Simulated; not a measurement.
One change: `BB[SiH2]O` becomes `BB[SiH2]F`.

PBE0-D4/def2-TZVP geometries, multiplicity 1. Each molecule was computed in one conformer, which needn't be the lowest. `BB[SiH2]O` holds a close contact that its SMILES doesn't draw: H···B 1.34 Å.

| property | `BB[SiH2]O` |
| --- | --- |
| HOMO energy (PBE0/def2-TZVPP) / eV | -7.34 |
| LUMO energy (ωB97M-V/def2-TZVPP) / eV | 1.21 |
| HOMO energy (PBE/def2-TZVPP) / eV | -6.27 |
| HOMO energy (ωB97M-V/def2-TZVPP) / eV | -9.46 |
| size of the dipole moment (B3LYP/def2-TZVPP) / D | 0.93 |
| LUMO energy (B3LYP/def2-TZVPP) / eV | -0.87 |

Problem. Give the same properties after the change, and the shifts. (Estimate.)

Solution. Computed: 
```csv
property,`BB[SiH2]F`,shift
HOMO energy (PBE0/def2-TZVPP) / eV,-8.19,-0.85
LUMO energy (ωB97M-V/def2-TZVPP) / eV,-0.40,-1.61
HOMO energy (PBE/def2-TZVPP) / eV,-6.95,-0.68
HOMO energy (ωB97M-V/def2-TZVPP) / eV,-10.35,-0.89
size of the dipole moment (B3LYP/def2-TZVPP) / D,1.48,0.55
LUMO energy (B3LYP/def2-TZVPP) / eV,-2.55,-1.68
```

With PBE0 the HOMO falls by 0.85 eV and the LUMO falls by 1.67 eV, so the gap narrows by about 0.82 eV. PBE moves the HOMO by -0.68 eV and ωB97M-V by -0.89 eV. The zero-point energy changes by -34.4 kJ/mol with -3 modes. Dipoles are sizes alone; their direction can turn.

B3LYP here is the variant with VWN-RPA as its local correlation; programs differ in this.

Wall-clock times of runs on species here (9 to 10 atoms): PBE0-D4/def2-TZVPP single point (2 runs), 2.8 to 3.3 s each; B97M-V/def2-TZVPP single point (2 runs), 10 to 12 s each; PBE0-D4/def2-TZVP relaxation (2 runs), 35 s each; PBE0-D4/def2-TZVP vibrational analysis (2 runs), 1.8 to 1.9 min each. They ran on 2 threads of Arm Neoverse V1 or Arm Neoverse V2. The hosts were shared with other jobs. The program was a development build.
